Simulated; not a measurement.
Values are calculated unless marked as measured or tabulated.
The ytterbium ion Yb2+, 68 electrons, occupied as [Kr] 4d10 4f14 5s1.75 5p6 6s0.25 (fractional occupations, a model configuration).

Code: a radial shooting solver on a logarithmic mesh with Libxc functionals. Model: scalar-relativistic Kohn-Sham, PBEsol, spin-polarised, spherical densities, point nucleus; open shells are filled with parallel spins first (spin-orbit coupling, left out, can overturn this in heavy ions).

Energy parts (hartree):
part                       energy
total                 -14054.2449
kinetic                15316.7922
electron-nucleus      -34562.6913
Hartree                 5479.6680
exchange-correlation    -288.0138

Orbitals (lengths in bohr, moments of r in powers of bohr; <r^-3> diverges for s and p1/2; r(max) is where P^2 peaks; r(90%) holds 90 % of the orbital's charge):
orbital	occ.	eigenvalue (hartree)	r(max)	<r^2>	r(90%)	<r^-3>
1s up	1	-2250.479	0.01237	0.0005300	0.0357	-
1s down	1	-2250.478	0.01237	0.0005300	0.0357	-
2s up	1	-381.7942	0.07059	0.008213	0.129	-
2s down	1	-381.7934	0.07059	0.008213	0.129	-
2p up	3	-336.5785	0.05756	0.006716	0.121	15970
2p down	3	-336.5777	0.05756	0.006716	0.121	15970
3s up	1	-86.50396	0.1995	0.05372	0.318	-
3s down	1	-86.50334	0.1995	0.05372	0.318	-
3p up	3	-72.87685	0.1966	0.05423	0.323	3483
3p down	3	-72.87622	0.1966	0.05423	0.323	3483
3d up	5	-56.28698	0.1602	0.04511	0.305	457.9
3d down	5	-56.28632	0.1602	0.04511	0.305	457.9
4s up	1	-17.48674	0.4551	0.2690	0.701	-
4s down	1	-17.48565	0.4552	0.2690	0.701	-
4p up	3	-13.01513	0.4764	0.3061	0.755	790.5
4p down	3	-13.01383	0.4764	0.3060	0.755	790.6
4d up	5	-7.13287	0.4911	0.3650	0.843	87.37
4d down	5	-7.13095	0.4911	0.3648	0.843	87.40
4f up	7	-0.71194	0.4834	0.8168	1.36	12.36
4f down	7	-0.70768	0.4833	0.8109	1.35	12.39
5s up	1	-2.62705	1.070	1.633	1.74	-
5s down	0.75	-2.61768	1.070	1.633	1.74	-
5p up	3	-1.60718	1.229	2.330	2.11	97.22
5p down	3	-1.59784	1.229	2.328	2.11	97.20
5d up	0	-0.52725	1.815	6.556	3.69	3.999
5d down	0	-0.51591	1.809	6.434	3.65	4.049
6s up	0.25	-0.58194	2.851	11.54	4.63	-
6s down	0	-0.56738	2.848	11.34	4.58	-
6p up	0	-0.40430	3.606	18.29	5.83	11.25
6p down	0	-0.38576	3.564	17.82	5.75	11.74

The highest occupied level is 6s up at -15.835 eV. The density falls to 0.001 e/bohr^3 at r = 3.51 bohr. Summed over all electrons, <r^2> = 38.08 bohr^2, which gives a Langevin (diamagnetic) susceptibility term of -30.2 x 10^-6 cm^3/mol. Spin moment in Bohr magnetons: 0.5.

Time and hardware: the run behind this needed 0.47 s on one thread (processor not recorded).
